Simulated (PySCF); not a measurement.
Computed with PBE0-D4/def2-TZVP run with PySCF. Gas-phase values, no solvent. One relaxed conformer stands for a flexible species; it need not be the lowest. Delta-SCF ions had no search for a lower state. Excitations are Tamm–Dancoff values on a coarser integration grid. The basis has no diffuse functions, so Rydberg states are missing or too high.

Reference species (SMILES): `B/C(=C\N)C=C` (neutral, multiplicity 1).

```json
{
 "brightest of the four lowest singlets (TDA)": "5.73 eV",
 "LUMO": "-1.42 eV",
 "vertical ionisation energy (Delta-SCF)": "7.62 eV",
 "T1 excitation (TDA)": "2.42 eV"
}
```

Changed species: `B/C=C/C=C/N`.

Give the shifts of the brightest of the four lowest singlets (TDA), LUMO, vertical ionisation energy (Delta-SCF) and T1 excitation (TDA).

the brightest of the four lowest singlets (TDA) decreases by 1.06 eV, to 4.67 eV; the LUMO decreases by 0.08 eV, to -1.50 eV; the vertical ionisation energy (Delta-SCF) rises by 0.14 eV, to 7.76 eV; the T1 excitation (TDA) rises by 0.02 eV, to 2.44 eV.
